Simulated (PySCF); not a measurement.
A geometry optimisation on calcium 3-methylphenoxide (`Cc1cccc([O][Ca])c1`) [radical].

Computed with PBE0-D3(BJ)/def2-SVP geometry optimisation, gas phase (PySCF 2.14.0). Start geometry: GFN2-xTB. The command runs a driver script over a list of jobs; the input below is this job's line of settings and its coordinates in Å.

Command:
```bash
OMP_NUM_THREADS=1 python probes_run.py task.json out
```

Input:
```
{"job": {"xc": "PBE0", "basis": "def2-SVP", "d3": "d3bj", "grid": 1, "shake": 0.01, "kind": "geom"}, "charge": 0, "multiplicity": 2}
C     -2.283900    -0.884790     0.138310
C     -0.956230    -0.225560     0.015010
C     -0.838940     1.159310     0.072300
C      0.468950     1.744590    -0.004190
C      1.560510     0.953610    -0.156060
C      1.458490    -0.435730    -0.218780
O      2.537460    -1.198210    -0.359510
Ca     4.360220    -0.998280     0.248620
C      0.179450    -0.997910    -0.106390
H     -3.072620    -0.232430    -0.305290
H     -2.567700    -1.003590     1.194340
H     -2.312430    -1.831770    -0.343390
H     -1.724340     1.791990     0.184360
H      0.516290     2.821620     0.054840
H      2.555730     1.402470    -0.227710
H      0.100010    -2.067680    -0.175730
```

Output:
```
step   0  E = -1022.90036410  max force = 0.060537
step   1  E = -1022.90443665  max force = 0.034711
step   2  E = -1022.90795758  max force = 0.028444
step   3  E = -1022.91230500  max force = 0.018097
step   4  E = -1022.91367856  max force = 0.006179
step   5  E = -1022.91406715  max force = 0.008436
step   6  E = -1022.91520751  max force = 0.006720
step   7  E = -1022.91638686  max force = 0.025428
step   8  E = -1022.91738666  max force = 0.013536
step   9  E = -1022.91769286  max force = 0.002959
step  10  E = -1022.87825399  max force = 0.163006
step  11  E = -1022.91784756  max force = 0.002882
step  12  E = -1022.91786388  max force = 0.000918
step  13  E = -1022.91786722  max force = 0.000209
optimisation converged
```

Energies in Eh; «max force» is the largest Cartesian gradient component in Eh/bohr.

Task: How much energy does the optimisation release, in eV?

Result: E(step 0) − E(last step) = 0.017503 Eh, which is 0.476 eV.

Main results: final energy -1022.91787 Eh after 13 steps; dipole 3.63 D.

Task: Where do the atoms end?

Result: 0.331 Å rms from the input after alignment:
```
atom  x, y, z in Å
C1    -2.2564   -1.0122   -0.0479
C2    -0.9566   -0.2578   -0.0460
C3    -0.9442    1.1428   -0.0301
C4     0.2689    1.8282    0.0059
C5     1.4786    1.1410    0.0245
C6     1.4917   -0.2650    0.0058
O7     2.6355   -0.9379    0.0180
Ca8    4.3666   -1.9459    0.0421
C9     0.2601   -0.9429   -0.0306
H10   -3.0366   -0.4692   -0.6017
H11   -2.6294   -1.1582    0.9800
H12   -2.1458   -2.0085   -0.5003
H13   -1.8874    1.6952   -0.0479
H14    0.2722    2.9217    0.0158
H15    2.4311    1.6756    0.0490
H16    0.2758   -2.0364   -0.0484
```

Task: How long does this job take on an Arm Neoverse V2 with one thread, shared host? And the peak memory of the process?

Result: About 6.3 min, with 0.79 GiB resident at the peak, the Python interpreter and its libraries included.
Labels such as C1 count atoms from 1, the log's own numbers from 0.
